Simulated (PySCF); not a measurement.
**Do core-level shifts follow atomic charges?**

Compound: C3H4N2OS.
SMILES with atom numbers: `[CH3:1][S:2][c:3]1[n:4][n:5][cH:6][o:7]1`

Binding energies: PySCF 2.14.0, delta-SCF UKS SCAN, pcX-2 on the ionised atom, pcseg-1 elsewhere, spin-free X2C. Charges: PBE0/pcSseg-1 ground-state density, for the ionised atom.

```json
{"atom": "C1", "environment": "S-methyl carbon", "C 1s (eV)": "291.77", "Mulliken (e)": "-0.365", "IAO (e)": "-0.496", "Hirshfeld (e)": "-0.107", "ESP (e)": "-0.357"}
{"atom": "C6", "environment": "aromatic CH next to a ring nitrogen", "C 1s (eV)": "292.97", "Mulliken (e)": "+0.270", "IAO (e)": "+0.121", "Hirshfeld (e)": "+0.079", "ESP (e)": "+0.451"}
{"atom": "C3", "environment": "substituted aromatic carbon", "C 1s (eV)": "293.65", "Mulliken (e)": "+0.267", "IAO (e)": "+0.141", "Hirshfeld (e)": "+0.096", "ESP (e)": "+0.555"}
```

Task: How well does each charge scheme correlate with the binding energies over these sites?

Result: ESP: r = 0.97, slope 1.8 eV per e; Hirshfeld: r = 0.96, slope 8.1 eV per e; IAO: r = 0.94, slope 2.5 eV per e; Mulliken: r = 0.93, slope 2.4 eV per e. On 3 points no scheme stands out.

Task: The point-charge model writes a binding energy as kq + V + constant, with V the potential of the other atoms' charges at the site. What does it give with the IAO charges?

Result: V = Σ 14.40 eV Å × q/r over all other atoms: +7.46 eV at C1, -2.19 eV at C6, -3.49 eV at C3. Fitting binding energy − V to q gives k = 18.9 eV per e and leaves an rms residual of 0.65 eV, against 0.26 eV for the fit on q alone. The model has no term for differences in relaxation between sites.

The structure is a single GFN2-xTB conformer in the gas phase; no vibrational or solvent corrections.

Conformer computed: `[CH3:1][S:2][c:3]1[n:4][n:5][cH:6][o:7]1`: C1–S2–C3–N4 0°.

Of two timed runs behind this (inputs of 11 atoms), the shorter took 24 s of wall time and the longer 68 s, on one thread of Arm Neoverse V1 (where recorded). Among them: PBE0/pcSseg-1 NMR shielding, 24 s. Some hosts were shared with other jobs, which can slow a run.
